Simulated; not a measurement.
Fl, configuration [Rn] 5f14 6d10 7s2 7p2 (a chosen configuration; the ground configuration is not known). Method: scalar-relativistic Kohn-Sham, PBE, spin-polarised, spherical densities, finite nucleus; open shells are filled with parallel spins first (spin-orbit coupling, left out, can overturn this in heavy ions); Fermi nuclear charge, rms radius 6.1 fm (estimated from 0.836 A^(1/3) + 0.57 fm); computed with a radial shooting solver on a logarithmic mesh with Libxc functionals.

Normalised radial functions P(r) = r R(r), r in bohr:

r	6p up	7s up
0.0005166	0.0026	0.0455
0.0007172	0.0042	0.0533
0.0009876	0.0068	0.0612
0.001371	0.0111	0.0690
0.001888	0.0178	0.0751
0.002621	0.0286	0.0782
0.003609	0.0450	0.0755
0.005011	0.0703	0.0636
0.0069	0.1055	0.0397
0.009579	0.1527	0.0011
0.01319	0.2042	-0.0470
0.01831	0.2448	-0.0928
0.02522	0.2382	-0.1080
0.03501	0.1388	-0.0628
0.04821	-0.0628	0.0424
0.06692	-0.2857	0.1422
0.09216	-0.3046	0.1083
0.1279	0.0323	-0.0868
0.1762	0.4250	-0.2026
0.2446	0.2626	0.0094
0.3368	-0.4171	0.2733
0.4676	-0.5780	0.0665
0.6439	0.2606	-0.3623
0.8939	1.0835	-0.2608
1.231	1.0177	0.3444
1.709	0.4832	0.7757
2.353	0.1285	0.7055
3.267	0.0166	0.3824
4.499	0.0010	0.1289
6.245	0.0000	0.0232
8.6	0.0000	0.0021
11.94	0.0000	0.0001

6p up: eigenvalue -77.423 eV, 4 radial nodes at r = 0.0442, 0.125, 0.279, 0.594 bohr, <r> = 1.11 bohr, 90 % of the charge inside 1.57 bohr. 7s up: eigenvalue -15.703 eV, 6 radial nodes at r = 0.00965, 0.0430, 0.112, 0.242, 0.490, 1.04 bohr, <r> = 2.18 bohr, 90 % of the charge inside 3.17 bohr.

The run behind this took 0.43 s of wall time on one thread (processor not recorded).
